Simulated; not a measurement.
A set of 12 reactions (ligand exchange), with CCSD(T)/CBS values in kJ/mol:

```json
{"reaction": "`C=[CH][SnH2][CH]=C` + H–F → `C=[CH][SnH2][F]` + `C=C`", "ΔE": "-72.5"}
{"reaction": "`C[CH2][Mg][CH2]C` + H–F → `C[CH2][Mg][F]` + `CC`", "ΔE": "-218.5"}
{"reaction": "`[NH2][Ge][F]` + HCl → `[NH2][Ge][Cl]` + H–F", "ΔE": "-14.1"}
{"reaction": "`[SiH3][SnH]1[CH2][CH2]1` + HI → `[I][SnH]1[CH2][CH2]1` + SiH₄", "ΔE": "-128.0"}
{"reaction": "`O=C=[N][Ge]([F])([Cl])[Cl]` + `CC(C)(C)N` → `CC(C)(C)[NH][Ge]([F])([Cl])[Cl]` + `N=C=O`", "ΔE": "8.1"}
{"reaction": "`CS[SiH](F)Cl` + `C[SiH](S)Cl` → `C[Si@@H](Cl)S[Si@@H](F)Cl` + CH₃SH", "ΔE": "-4.5"}
{"reaction": "`[SH][In]([Br])[Br]` + `O[SiH3]` → `[SiH3][O][In]([SH])[Br]` + HBr", "ΔE": "85.4"}
{"reaction": "`O[SiH2]C[SiH2]O` + `O[SiH2]S` → `O[SiH2]O[SiH2]S` + `C[SiH2]O`", "ΔE": "-107.9"}
{"reaction": "`C[O][Al]([F])[Br]` + H₂S → `C[O][Al]([SH])[Br]` + H–F", "ΔE": "62.2"}
{"reaction": "`[F][GeH2]/[N]=C/[SiH3]` + HCl → `[F][GeH2][Cl]` + `N=C[SiH3]`", "ΔE": "-59.1"}
{"reaction": "`C[SiH2]BCl` + `OB(O)[TeH]` → `C[SiH2][Te]B(O)O` + `BCl`", "ΔE": "-92.0"}
{"reaction": "`C[SiH](S)CF` + `O[SiH3]` → `C[SiH](S)O[SiH3]` + `CF`", "ΔE": "-139.6"}
```

Isolated molecules relaxed with PBE0-D4/def2-TZVP; ΔE leaves out vibrations. CBS: MP2 limit from def2 TZ/QZ plus the TZ coupled-cluster correction, frozen cores. This one scheme is used for every species. DFT in def2-TZVPP. B3LYP here is the variant with VWN-RPA as its local correlation; programs differ in this. Elements past krypton have def2 core potentials. For Br, Ge, I, In, Mg, Sn, Te outer-core shells are correlated without core-valence functions, which leaves a few kJ/mol of doubt a bond. Scalar relativity is left out up to krypton. One conformer a species, not always the lowest.

Question: Give the mean, mean absolute and largest difference (level minus CCSD(T)/CBS, kJ/mol) for: PBE-D4, r2SCAN-D4, B3LYP-D4, ωB97X-V, ωB97M-V, PBE, r2SCAN, PBE0, HF/def2-TZVPP, MP2/def2-TZVPP, SCS-MP2/def2-TZVPP, CCSD(T)/def2-TZVPP, HF/def2-QZVPP, SCS-MP2/def2-QZVPP. (Best estimate.)

Answer: Computed: 
```tsv
level	mean	mean absolute	largest
PBE-D4	4.0	7.0	17.3
r2SCAN-D4	0.5	5.7	-14.9
B3LYP-D4	-1.4	4.7	-13.8
ωB97X-V	-0.1	5.1	-14.3
ωB97M-V	0.2	4.1	-9.7
PBE	5.2	9.2	19.1
r2SCAN	0.8	6.8	-17.0
PBE0	3.4	7.5	12.9
HF/def2-TZVPP	-5.8	18.1	-32.4
MP2/def2-TZVPP	0.0	3.1	10.5
SCS-MP2/def2-TZVPP	-0.7	3.8	-7.8
CCSD(T)/def2-TZVPP	2.4	2.9	11.3
HF/def2-QZVPP	-6.5	19.5	-33.6
SCS-MP2/def2-QZVPP	-2.3	4.8	-9.5
```

The largest T1 diagnostic in the set is 0.018, for `N=C=O` (customary mark 0.02).

CCSD(T)/CBS is a level of theory with its own doubt, and the functionals carry their triple-zeta basis error, so these figures describe this set and don't rank the functionals.

Wall-clock times of runs on species here (2 to 19 atoms): PBE-D4/def2-TZVPP single point (43 runs), 0.2 to 5.5 s each on 2 to 6 threads, plus one NVIDIA H100 GPU for 5 of the runs; B97M-V/def2-TZVPP single point (36 runs), 0.45 to 19 s each on 2 to 6 threads, plus one NVIDIA H100 GPU for 2 of the runs; wB97M-V/def2-TZVPP single point (43 runs), 0.55 to 26 s each on 2 to 6 threads, plus one NVIDIA H100 GPU for 5 of the runs; PBE0-D4/def2-TZVP vibrational analysis (34 runs), 1.2 s to 5.7 min each on 2 to 4 threads, plus one NVIDIA H100 GPU for one of the runs. They ran on various AMD EPYC, Arm Neoverse and Intel Xeon processors (where recorded). Some hosts and some GPUs were shared with other jobs. The program was a development build.
